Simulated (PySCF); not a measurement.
## Basis-set dependence of population analyses: `C#C[SiH](C#C)N=C`

C5H5NSi.
Cartesian coordinates in Å at the PBE0-D3(BJ)/def2-SVP level; atoms count from 1:
```xyz
12
C5H5NSi angstrom
C     -0.5588    2.4577    1.0052
C     -0.4743    1.4539    0.3212
Si    -0.2418   -0.0710   -0.6800
C     -1.4425   -1.3320   -0.1197
C     -2.2489   -2.1596    0.2598
N      1.3692   -0.7285   -0.5002
C      2.2763   -0.2510    0.2362
H     -0.6464    3.3456    1.6066
H     -0.4577    0.2339   -2.1170
H     -2.9618   -2.8932    0.5929
H      3.2682   -0.7382    0.2821
H      2.1586    0.6546    0.8689
```

PBE0 throughout (PySCF), one geometry, spherical d and f functions. Isolated species at its PBE0-D3(BJ)/def2-SVP geometry (one conformer only). Atoms taken as equivalent share a column and are averaged. The first 7 of 9 kinds of atom are listed.

Mulliken charges (e):

```tsv
basis	functions	C1/C5	C2/C4	Si3	N6	C7	H8/H10	H9
STO-3G	44	-0.130	-0.239	+0.857	-0.384	-0.045	+0.119	-0.088
6-31G	77	-0.327	-0.221	+0.951	-0.521	-0.112	+0.269	-0.087
pcSseg-0	77	-0.372	-0.437	+1.538	-0.800	-0.099	+0.289	-0.037
6-31G*	112	-0.191	-0.172	+0.515	-0.395	-0.144	+0.241	-0.068
cc-pVDZ	127	-0.138	-0.044	+0.504	-0.299	+0.071	+0.026	-0.062
def2-SVP	127	-0.230	-0.029	+0.647	-0.342	+0.053	+0.054	-0.063
aug-cc-pVDZ	210	+1.196	-0.754	+0.163	-0.516	+0.596	-0.462	+0.275
6-311+G(2d,p)	227	-0.695	+0.225	+0.901	-0.336	-0.162	+0.165	-0.052
def2-TZVP	253	-0.165	-0.169	+0.445	-0.263	-0.107	+0.184	-0.017
cc-pVTZ	284	-0.091	-0.219	+0.448	-0.239	-0.050	+0.160	-0.044
IGLO-III	304	-0.226	-0.171	+0.931	-0.529	+0.029	+0.161	-0.151
pcSseg-2	329	-0.005	-0.232	+0.695	-0.424	+0.093	+0.060	-0.111
```

IAO charges (e):

```
        basis  functions   C1/C5   C2/C4     Si3      N6      C7  H8/H10      H9
       STO-3G         44  -0.138  -0.310  +0.966  -0.406  -0.132  +0.160  -0.085
        6-31G         77  -0.164  -0.317  +0.921  -0.473  -0.101  +0.206  -0.072
     pcSseg-0         77  -0.152  -0.326  +0.951  -0.481  -0.083  +0.197  -0.082
       6-31G*        112  -0.158  -0.348  +1.046  -0.515  -0.063  +0.201  -0.112
      cc-pVDZ        127  -0.170  -0.339  +1.036  -0.503  -0.065  +0.204  -0.109
     def2-SVP        127  -0.162  -0.339  +1.041  -0.505  -0.059  +0.198  -0.116
  aug-cc-pVDZ        210  -0.178  -0.338  +1.045  -0.515  -0.068  +0.208  -0.107
6-311+G(2d,p)        227  -0.176  -0.348  +1.077  -0.526  -0.067  +0.209  -0.116
    def2-TZVP        253  -0.175  -0.351  +1.087  -0.527  -0.066  +0.209  -0.120
      cc-pVTZ        284  -0.175  -0.347  +1.074  -0.522  -0.067  +0.209  -0.117
     IGLO-III        304  -0.176  -0.350  +1.085  -0.527  -0.067  +0.210  -0.118
     pcSseg-2        329  -0.174  -0.350  +1.085  -0.527  -0.066  +0.209  -0.119
```

Hirshfeld charges (e):

| basis | functions | C1/C5 | C2/C4 | Si3 | N6 | C7 | H8/H10 | H9 |
| --- | --- | --- | --- | --- | --- | --- | --- | --- |
| STO-3G | 44 | -0.086 | -0.162 | +0.559 | -0.242 | +0.037 | +0.078 | -0.058 |
| 6-31G | 77 | -0.071 | -0.160 | +0.416 | -0.249 | +0.038 | +0.108 | -0.054 |
| pcSseg-0 | 77 | -0.072 | -0.159 | +0.435 | -0.231 | +0.033 | +0.103 | -0.060 |
| 6-31G* | 112 | -0.071 | -0.153 | +0.391 | -0.237 | +0.045 | +0.108 | -0.061 |
| cc-pVDZ | 127 | -0.075 | -0.154 | +0.411 | -0.218 | +0.036 | +0.103 | -0.065 |
| def2-SVP | 127 | -0.074 | -0.152 | +0.413 | -0.223 | +0.037 | +0.102 | -0.067 |
| aug-cc-pVDZ | 210 | -0.075 | -0.157 | +0.426 | -0.239 | +0.030 | +0.102 | -0.059 |
| 6-311+G(2d,p) | 227 | -0.074 | -0.158 | +0.422 | -0.242 | +0.035 | +0.104 | -0.059 |
| def2-TZVP | 253 | -0.074 | -0.155 | +0.415 | -0.236 | +0.035 | +0.103 | -0.061 |
| cc-pVTZ | 284 | -0.075 | -0.154 | +0.415 | -0.232 | +0.034 | +0.103 | -0.062 |
| IGLO-III | 304 | -0.077 | -0.153 | +0.421 | -0.235 | +0.030 | +0.102 | -0.058 |
| pcSseg-2 | 329 | -0.073 | -0.156 | +0.421 | -0.240 | +0.032 | +0.103 | -0.062 |

Some averages cover members that differ in this geometry, most widely: C2/C4, Mulliken in aug-cc-pVDZ -0.867 to -0.640; C1/C5, Mulliken in 6-311+G(2d,p) -0.753 to -0.636; C1/C5, Mulliken in aug-cc-pVDZ +1.167 to +1.224; C2/C4, Mulliken in pcSseg-2 -0.260 to -0.204 e.

**Question.** Which scheme is steadiest as the basis changes?

**Answer.** Largest range over the bases for any column: IAO 0.17 e, Hirshfeld 0.17 e, Mulliken 1.89 e. IAO and Hirshfeld charges move least and Mulliken charges most, counted in e. Without the minimal STO-3G basis the ranges are IAO 0.17, Hirshfeld 0.04, Mulliken 1.89 e.

**Question.** How much do the charges still move between the two largest bases, IGLO-III and pcSseg-2?

**Answer.** At most, over all atoms: Mulliken 0.236 e, IAO 0.002 e, Hirshfeld 0.004 e.

**Question.** What do the same runs give for the total energy, the frontier levels and the dipole moment?

**Answer.** 
| basis | energy (Eh) | HOMO (eV) | LUMO (eV) | μ (D) |
| --- | --- | --- | --- | --- |
| STO-3G | -530.7870 | -4.49 | 2.45 | 1.08 |
| 6-31G | -537.0913 | -6.95 | -0.73 | 2.16 |
| pcSseg-0 | -536.3350 | -7.04 | -0.88 | 2.21 |
| 6-31G* | -537.1978 | -7.11 | -0.74 | 1.92 |
| cc-pVDZ | -537.2301 | -7.15 | -0.86 | 1.69 |
| def2-SVP | -536.9469 | -7.19 | -0.95 | 1.82 |
| aug-cc-pVDZ | -537.2454 | -7.33 | -1.16 | 1.78 |
| 6-311+G(2d,p) | -537.3043 | -7.37 | -1.19 | 1.85 |
| def2-TZVP | -537.3285 | -7.33 | -1.12 | 1.81 |
| cc-pVTZ | -537.3217 | -7.29 | -1.06 | 1.78 |
| IGLO-III | -537.3319 | -7.36 | -1.17 | 1.81 |
| pcSseg-2 | -537.3340 | -7.35 | -1.17 | 1.87 |

The dipole is fixed by the density alone, so its range of 1.13 D shows that the density itself changes with the basis, not only its division among atoms.

Run times: 12 timed runs behind this (inputs of 12 atoms) took 3.9 to 64 s of wall time each (median 21 s), on one thread of Arm Neoverse V1. For example: PBE0/STO-3G NMR shielding, 3.9 s; PBE0/6-31G NMR shielding, 8 s; PBE0/def2-SVP NMR shielding, 11 s; PBE0/aug-cc-pVDZ NMR shielding, 29 s; PBE0/cc-pVTZ NMR shielding, 48 s; PBE0/pcSseg-2 NMR shielding, 64 s. Each time covers all that its run computed. The hosts were shared, so the times are rough.
